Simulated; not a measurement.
Reactions of AsBH5N, SMILES `B[AsH]N`.

Computed with an electronic-structure code on PBE0-D4/def2-TZVP structures; ΔE is electronic, products minus reactants. CCSD(T)/CBS adds triple-zeta CCSD(T) − MP2 to the extrapolated MP2 energy (def2 sets, frozen cores). def2 core potentials past Kr. For As, Br, Ge, Sn, Te outer-core shells are correlated without core-valence functions, which leaves a few kJ/mol of doubt a bond. Scalar relativity is left out up to krypton. One conformer a species, not always the lowest. Close contacts that the SMILES don't draw, and that count in the energies: H···B 1.36 Å in `B[As](C)[SiH3]`.

(1) Order these by ΔE at CCSD(T)/CBS, lowest first. (An estimate is asked.)
A. `B[AsH]N` + `C=NC[TeH]` → `N[AsH][TeH]` + `BCN=C`
B. `B[AsH]N` + `[NH2][GeH3]` → `B[NH][GeH3]` + `N[AsH2]`
C. `B[AsH]N` + `C[AsH][SiH3]` → `B[As](C)[SiH3]` + `N[AsH2]`
D. `B[AsH]N` + `[CH3][SnH3]` → `[BH2][SnH2][CH3]` + `N[AsH2]`
E. `B[AsH]N` + `C=CBr` → `BC(=C)Br` + `N[AsH2]`

Largest T1 diagnostic: 0.014, for `B[AsH]N`.

## Answers

(1) B (-1.32 eV), A (-0.79 eV), C (-0.25 eV), E (-0.09 eV), D (+0.34 eV).

Wall times of runs on species here (6 to 12 atoms): PBE0-D4/def2-TZVP relaxation (13 runs), 4.8 to 47 s each; PBE0-D4/def2-TZVP vibrational analysis (11 runs), 29 s to 2.5 min each. They ran on 2 to 4 threads of various Arm Neoverse and Intel Xeon processors (where recorded). Some hosts were shared, and the program was a development build.
